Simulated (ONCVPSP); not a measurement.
## Building the ONCV potential for plutonium (PBEsol, scalar-relativistic).

* Element: plutonium
* Generator: ONCVPSP 4.0.1
* Type: optimised norm-conserving Vanderbilt (ONCV)
* Functional: PBEsol
* Relativity: scalar-relativistic
* Frozen core: [Xe] 4f14 5d10
* Valence charge: 16
* Reference configuration: 5f6 6s2 6p6 7s2
* Partial waves: 6s+7s: rc 2.50 bohr, ncon 4, nbas 7, qcut 4.8 1/bohr, 2 projectors; 6p: rc 2.05 bohr, ncon 5, nbas 9, qcut 3.2 1/bohr, 2 projectors, debl 1.2 Ha; d scattering state at 0.31 Ha: rc 2.15 bohr, ncon 4, nbas 7, qcut 5 1/bohr, 1 projector; 5f: rc 1.60 bohr, ncon 4, nbas 9, qcut 9.2 1/bohr, 2 projectors, debl 3.5 Ha
* Local potential: polynomial inside 1.50 bohr (lpopt 4, dvloc0 3 Ha)
* Core correction: Teter function, fcfact 5.5, rcfact 1.05

In the d channel the program set the typed energies aside and used 0.050 Ha.

All-electron outer shells of the reference configuration (PBEsol, scalar-relativistic, ld1.x):

```json
{"shell": "6s", "level (eV)": "-49.08", "outermost node (bohr)": "0.75", "outermost maximum (bohr)": "1.29"}
{"shell": "6p", "level (eV)": "-22.41", "outermost node (bohr)": "0.85", "outermost maximum (bohr)": "1.56"}
{"shell": "7s", "level (eV)": "-3.88", "outermost node (bohr)": "1.69", "outermost maximum (bohr)": "3.47"}
{"shell": "5f", "level (eV)": "-2.00", "outermost node (bohr)": "0.42", "outermost maximum (bohr)": "0.99"}
```

(1) Estimate the cutoffs (Ha) at which the residual kinetic energy of the hardest occupied pseudo-wave falls to 1 and 0.1 mHa per electron.

(2) Does the potential have ghost states?

(3) Which valence shell sets the plane-wave cutoff?

## Answers

(1) 51 Ha and 62 Ha.

(2) No bound ghost flagged; no localised positive-energy state flagged.

(3) 6p: 51 Ha for 1 mHa per electron, against 38 Ha for 5f.

Its largest configuration-test error is +68 meV (5f5 6s2 6p6 7s2). 1 of 4 tests not solved or not reliable.

Run time: the ONCVPSP run behind this took 5.7 s of wall time on one thread (processor not recorded).
